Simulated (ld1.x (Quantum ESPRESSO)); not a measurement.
## tin: RRKJ pseudisation with PBE, fully relativistic reference atom.

The input file (ld1.x (Quantum ESPRESSO) 7.5):

```
&input
   title='Sn', zed=50., rel=2, dft='PBE', iswitch=3,
   config='[Kr] 4d10 5s2 5p2', rel_dist='average',
   nld=5, rlderiv=2.40, eminld=-4.0, emaxld=5.0, deld=0.02
 /
 &inputp
   pseudotype=2, tm=.false., lloc=1,
   nlcc=.false.,
   file_pseudopw='Sn.UPF', file_wfcaegen='ae.wfc', file_wfcncgen='nc.wfc', file_beta='beta', file_chi='chi'
 /
3
5S  1  0   2.00   0.00  1.50  1.50  0.0
4D  3  2  10.00   0.00  1.25  1.25  0.0
5P  2  1   2.00   0.00  2.20  2.20  0.0
 &test
   configts(1)='4d10 5s2 5p2'
 /
```

Command:

```bash
ld1.x < Sn.in > Sn.out
```

The program printed (shortened: banner, matrices, multipoles, cross overlaps and the repeated all-electron block are left out):

```
[... start of the log left out ...]
     s(4P/4P) =  1.000000  <r> =   0.8955  <r2> =    0.9167  r(max) =   0.7989
     s(3D/3D) =  1.000000  <r> =   0.3125  <r2> =    0.1160  r(max) =   0.2498
     s(3D/3D) =  1.000000  <r> =   0.3161  <r2> =    0.1186  r(max) =   0.2530
     s(4D/4D) =  1.000000  <r> =   1.0907  <r2> =    1.4159  r(max) =   0.8829
     s(4D/4D) =  1.000000  <r> =   1.1054  <r2> =    1.4555  r(max) =   0.8940
     s(5S/5S) =  1.000000  <r> =   2.3973  <r2> =    6.5725  r(max) =   2.0147
     s(5P/5P) =  1.000000  <r> =   3.1444  <r2> =   11.6023  r(max) =   2.4917
     s(5P/5P) =  1.000000  <r> =   3.3029  <r2> =   12.8178  r(max) =   2.5869

     ------------------------ End of All-electron run ------------------------

     --------------------- Generating NC pseudopotential ---------------------

      Generating local pot.: lloc=1, j= 0.50, matching radius rcloc =   2.2000

      Generating local pot.: lloc=1, j= 1.50, matching radius rcloc =   2.2000

     Fully relativistic calculation: |psi|^2

     Wfc 5S LC norm =  0.99992876 SC norm =  0.00006759 missing  0.00000366

     Wfc 4D LC norm =  0.99967820 SC norm =  0.00032174 missing  0.00000005

     Wfc 4D LC norm =  0.99968552 SC norm =  0.00031378 missing  0.00000070
     Message from routine compute phi:
     negative determinant

      ld=   1.084472 f2ae -1.785217 faenor  0.119914
           0        1244        1243   100.78373611682032

 %%%%%%%%%%%%%%%%%%%%%%%%%%%%%%%%%%%%%%%%%%%%%%%%%%%%%%%%%%%%%%%%%%%%%%%%%%%%%%
     Error in routine compute_chi (1):
     n is too large
 %%%%%%%%%%%%%%%%%%%%%%%%%%%%%%%%%%%%%%%%%%%%%%%%%%%%%%%%%%%%%%%%%%%%%%%%%%%%%%

     stopping ...
```

The run stopped because the Bessel-function wave could not be built (negative determinant in compute_phi), and the routine for χ then failed on it.

The run took about 0.17 s on one core of a shared server CPU.
